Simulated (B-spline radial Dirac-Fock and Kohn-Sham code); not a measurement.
# Elastic scattering of 300 eV electrons by atomic iridium

Model: relativistic (Dirac) partial waves in the static field of the Dirac-Fock atom with Furness-McCarthy exchange, without polarisation or absorption potentials. Program: a B-spline atomic structure program.

```csv
θ (°),dσ/dΩ (Å²/sr),Sherman function
0,32.6,0.000
10,13.8,0.003
20,2.41,0.003
30,0.210,-0.090
40,0.278,-0.020
50,0.415,0.042
60,0.204,0.104
70,0.0163,0.300
80,0.0549,-0.254
90,0.144,-0.145
100,0.114,-0.136
110,0.0264,-0.216
120,0.00221,0.471
130,0.0256,0.099
140,0.0199,0.023
150,0.0118,-0.212
160,0.0931,-0.043
170,0.247,-0.012
180,0.328,0.000
```

**Question.** What integrated cross sections go with this distribution?

**Answer.** The total elastic cross section is 5.50 Å², the first transport cross section 1.02 Å² and the second, weighted with (3/2) sin²θ, 1.56 Å². The mean deflection is ⟨1 − cos θ⟩ = 0.186, and 6.6 % of the collisions scatter beyond 90°.

On this grid of angles the cross section has minima near 30°, 70°, 120°, 150°, from interference among the few low partial waves with large phase shifts.

Values without a named source are computed, but for edge energies of neutral atoms, which are taken from tables.
